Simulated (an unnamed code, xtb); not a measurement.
# Relative energy of two isomers of CH2ClFSi

We compare X, `C=[Si](F)Cl`, a singlet, with Y, `F[Si]CCl`, a singlet. Both are isolated molecules in the gas phase, relaxed with PBE0-D3(BJ)/pcseg-1; the shapes shown needn't be the lowest conformers.

X (Å):

```
atom    x (Å)    y (Å)    z (Å)
   C  -1.9193   2.6255  -1.2799
  Cl  -1.4560  -0.5265  -2.2107
   F   0.3340   1.7152  -2.9014
  Si  -1.0307   1.4469  -2.0844
   H  -2.8323   2.3632  -0.7502
   H  -1.5969   3.6646  -1.2761
```

Y (Å):

```yaml
atoms:
  - { symbol: C, position_ang: [-1.8085, -0.7684, -0.0656] }
  - { symbol: Cl, position_ang: [-0.2610, -1.6749, -0.0304] }
  - { symbol: F, position_ang: [-3.6819, 0.4690, -1.4598] }
  - { symbol: Si, position_ang: [-2.2824, -0.3072, -1.8698] }
  - { symbol: H, position_ang: [-1.6984, 0.1297, 0.5588] }
  - { symbol: H, position_ang: [-2.5848, -1.3897, 0.4031] }
```

Runs give these differences E(Y) − E(X): GFN2-xTB +0.875 eV; HF/STO-3G −0.817 eV (at GFN2-xTB geometries); r2SCAN-D4/def2-SVP +1.128 eV (at GFN2-xTB geometries).

Question: Which of the two would you expect CCSD(T)/def2-TZVP electronic energies to favour?

Answer: Structure X; the calculation gives E(Y) − E(X) = +1.132 eV.

Level by level:

```tsv
level	geometry	E(Y) − E(X) (eV)	departure from the last row (eV)	job, with rough time for the two
GFN2-xTB	GFN2-xTB	+0.875	−0.256	optimisation
HF/STO-3G	GFN2-xTB	−0.817	−1.949	single point, 0.28 s
r2SCAN-D4/def2-SVP	GFN2-xTB	+1.128	−0.004	single point, 3.7 s
PBE0-D3(BJ)/pcseg-1	PBE0-D3(BJ)/pcseg-1	+0.982	−0.150	optimisation, 29 s
HF/def2-TZVP	PBE0-D3(BJ)/pcseg-1	+1.065	−0.067	part of the CCSD(T) run
MP2/def2-TZVP	PBE0-D3(BJ)/pcseg-1	+1.294	+0.162	part of the CCSD(T) run
CCSD(T)/def2-TZVP	PBE0-D3(BJ)/pcseg-1	+1.132		single point, 70 s
```

As drawn, Y has 1 C–Si, 1 C–Cl in place of 1 C=Si, 1 Cl–Si.

HF/STO-3G puts the two in the other order. The largest departure from CCSD(T)/def2-TZVP is that of HF/STO-3G, 1.949 eV.

With harmonic frequencies from PBE0-D3(BJ)/pcseg-1 (ideal gas, rigid rotor, one conformer each, 298.15 K, 1 atm): on the last row, ΔE + ΔZPE = +1.144, ΔH = +1.147, ΔG = +1.121 eV.

The correlated steps freeze 12 core orbitals. Run with the unnamed code, xtb 6.7.1; the last row on 1 thread of Arm Neoverse V2 on a shared host.
